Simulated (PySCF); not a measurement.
Isomers of C7H12O2, from PBE0-D3(BJ)/def2-SVP geometry optimisation, gas phase in PySCF. One conformer each, no zero-point energy, no frequencies.

**Question.** Which isomer lies lowest at this level?
A. `[CH3:1][C:2](=[O:3])[CH2:4][C:5](=[O:6])[CH:7]([CH3:8])[CH3:9]` with C1–C2–C4–C5 -78°, C2–C4–C5–O6 69°, C4–C5–C7–C8 -169° (5-methylhexane-2,4-dione): A = 2767, B = 1068, C = 873.2 MHz, dipole 1.78 D
B. `[CH3:1][CH:2]([CH3:3])[C@H:4]([CH3:5])[C:6](=[O:7])[CH:8]=[O:9]` with C1–C2–C4–C5 -52°, C2–C4–C6–O7 31°, C4–C6–C8–O9 5°: A = 2381, B = 1086, C = 965.3 MHz, dipole 1.16 D
C. `[CH3:1][CH2:2][C@H:3]1[CH2:4][CH2:5][CH2:6][O:7][C:8]1=[O:9]` with C1–C2–C3–C4 62°, C2–C3–C4–C5 171°, C3–C4–C5–C6 -59°, C4–C5–C6–O7 53°, C5–C6–O7–C8 -32°: A = 2452, B = 1348, C = 920.1 MHz, dipole 4.40 D
D. `[CH3:1][C:2](=[O:3])[O:4][CH:5]1[CH2:6][CH2:7][CH2:8][CH2:9]1` with C1–C2–O4–C5 178°, C2–O4–C5–C6 82°, O4–C5–C6–C7 163°, C5–C6–C7–C8 -37°, C6–C7–C8–C9 18°, C7–C8–C9–C5 9°: A = 4084, B = 913.0, C = 816.6 MHz, dipole 1.77 D
E. `[CH3:1]/[CH:2]=[C:3](\[CH3:4])[C:5](=[O:6])[O:7][CH2:8][CH3:9]` with C2–C3–C5–O6 0°, C3–C5–O7–C8 180°, C5–O7–C8–C9 83° (ethyl tiglate): A = 3721, B = 844.1, C = 739.5 MHz, dipole 1.62 D
F. `[CH3:1][CH2:2]/[C:3]([CH3:4])=[C:5](\[CH3:6])[O:7][CH:8]=[O:9]` with C1–C2–C3–C4 82°, C3–C5–O7–C8 114°, C5–O7–C8–O9 -2°: A = 2977, B = 978.8, C = 841.1 MHz, dipole 1.87 D
G. `[CH3:1][C:2](=[O:3])[O:4][CH2:5][CH:6]=[C:7]([CH3:8])[CH3:9]` with C1–C2–O4–C5 180°, C2–O4–C5–C6 -80°, O4–C5–C6–C7 -111° (prenyl acetate): A = 3522, B = 726.5, C = 680.7 MHz, dipole 2.14 D

**Answer.** D. That is `CC(=O)OC1CCCC1`, 2.6 kcal/mol below the next.

```csv
SMILES,mapped SMILES,E (Eh),relative (kcal/mol),relative (kJ/mol),dipole (D)
CC(=O)OC1CCCC1,[CH3:1][C:2](=[O:3])[O:4][CH:5]1[CH2:6][CH2:7][CH2:8][CH2:9]1,-423.66098,0.0,0.0,1.77
CC[C@H]1CCCOC1=O,[CH3:1][CH2:2][C@H:3]1[CH2:4][CH2:5][CH2:6][O:7][C:8]1=[O:9],-423.65681,2.6,11.0,4.40
CC(=O)CC(=O)C(C)C,[CH3:1][C:2](=[O:3])[CH2:4][C:5](=[O:6])[CH:7]([CH3:8])[CH3:9],-423.63948,13.5,56.5,1.78
C/C=C(\C)C(=O)OCC,[CH3:1]/[CH:2]=[C:3](\[CH3:4])[C:5](=[O:6])[O:7][CH2:8][CH3:9],-423.63816,14.3,59.9,1.62
CC(=O)OCC=C(C)C,[CH3:1][C:2](=[O:3])[O:4][CH2:5][CH:6]=[C:7]([CH3:8])[CH3:9],-423.63125,18.7,78.1,2.14
CC/C(C)=C(\C)OC=O,[CH3:1][CH2:2]/[C:3]([CH3:4])=[C:5](\[CH3:6])[O:7][CH:8]=[O:9],-423.62521,22.4,93.9,1.87
CC(C)[C@H](C)C(=O)C=O,[CH3:1][CH:2]([CH3:3])[C@H:4]([CH3:5])[C:6](=[O:7])[CH:8]=[O:9],-423.61767,27.2,113.7,1.16
```

As drawn, the lowest has a C(=O)–O unit, which the highest lacks.

Timing: 7 timed runs behind this (PBE0-D3(BJ)/def2-SVP geometry optimisation; inputs of 21 atoms) needed 1.8 to 10 min of wall time each (median 3.1 min), on one thread of various Arm Neoverse and Intel Xeon processors (where recorded). Some hosts were shared with other jobs.
